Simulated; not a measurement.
Reactions of CH₅FGeOSi, SMILES `FC1O[SiH]1[GeH3]`.

Calculated with an electronic-structure code (gas phase, PBE0-D4/def2-TZVP geometries, no zero-point term in ΔE). CCSD(T)/CBS is the MP2 limit (def2-TZVPP, def2-QZVPP) plus CCSD(T) − MP2 in def2-TZVPP, frozen cores. This one scheme is used for every species. Functionals use def2-TZVPP. For Ge outer-core shells are correlated without core-valence functions, which leaves a few kJ/mol of doubt a bond. Scalar relativity is left out up to krypton. One conformer a species, not always the lowest.

```tsv
reaction	B2PLYP (kcal/mol)	ωB97X-V (kcal/mol)
`F[C@H]1O[Si@H]1[GeH3]` + `O[SiH](O)O` → `O[SiH](O)[O][GeH3]` + `FC1O[SiH2]1`	-4.7	-4.5
`F[C@H]1O[Si@H]1[GeH3]` + `NBS` → `NB[S][GeH3]` + `FC1O[SiH2]1`	-6.0	-5.7
`F[C@H]1O[Si@H]1[GeH3]` + H–F → `[F][GeH3]` + `FC1O[SiH2]1`	-10.1	-9.6
`F[C@H]1O[Si@H]1[GeH3]` + `BNC=C` → `B[N]([GeH3])C=C` + `FC1O[SiH2]1`	6.1	5.9
`F[C@H]1O[Si@H]1[GeH3]` + `O[SiH3]` → `[SiH3][O][GeH3]` + `FC1O[SiH2]1`	-4.7	-4.3
`F[C@H]1O[Si@H]1[GeH3]` + `[SiH3][SiH2]S` → `[SiH3][SiH2][S][GeH3]` + `FC1O[SiH2]1`	-7.1	-7.2
```

(1) Give the CCSD(T)/CBS values in the same order. (An estimate is asked.)

Largest T1 diagnostic: 0.015, for `FC1O[SiH2]1`.

Answers

(1) The program gave: -3.4, -5.6, -6.2, 4.9, -3.2, -7.4 kcal/mol.

Wall times of runs on species here (2 to 10 atoms): CCSD(T)/def2-QZVPP single point, 0.75 s on 2 threads; PBE0-D4/def2-TZVP vibrational analysis (11 runs), 1.2 s to 3 min each on 2 to 4 threads. They ran on various AMD EPYC, Arm Neoverse and Intel Xeon processors (where recorded). Some hosts were shared, and the program was a development build.
